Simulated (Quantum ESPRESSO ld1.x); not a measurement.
Values are calculated unless marked as measured or tabulated.
Q: Coherent X-ray form factor from a spherical all-electron density. Level of theory: non-relativistic Kohn-Sham, LDA (Slater exchange, Perdew-Zunger correlation), spin-polarised, spherical densities, point nucleus (ld1.x of Quantum ESPRESSO 7.5).

| sin(theta)/lambda (1/angstrom) | f0 (electrons) |
|---|---|
| 0.05 | 85.217 |
| 0.1 | 81.439 |
| 0.15 | 77.063 |
| 0.2 | 72.584 |
| 0.25 | 68.366 |
| 0.3 | 64.532 |
| 0.4 | 57.793 |
| 0.5 | 51.874 |
| 0.6 | 46.668 |
| 0.8 | 38.415 |
| 1 | 32.256 |
| 1.25 | 26.095 |
| 1.5 | 21.264 |
| 2 | 15.499 |

The species is in the configuration that NIST lists as its ground one. Which atom or ion scatters so?

A: Neutral francium, [Rn] 7s1. Extrapolating in s^2 from the first two rows gives f0(0) = 86.5, near the electron count 87; among species with that count, the fall with angle is slower the higher Z, and the table is that of Z = 87; from so few rows the species is fixed only to a neighbour or two.

Time and hardware: the calculation behind this took 1.1 s of wall time on one thread of Intel Xeon at 2.6 GHz. The host was shared with other jobs, which can slow a run.
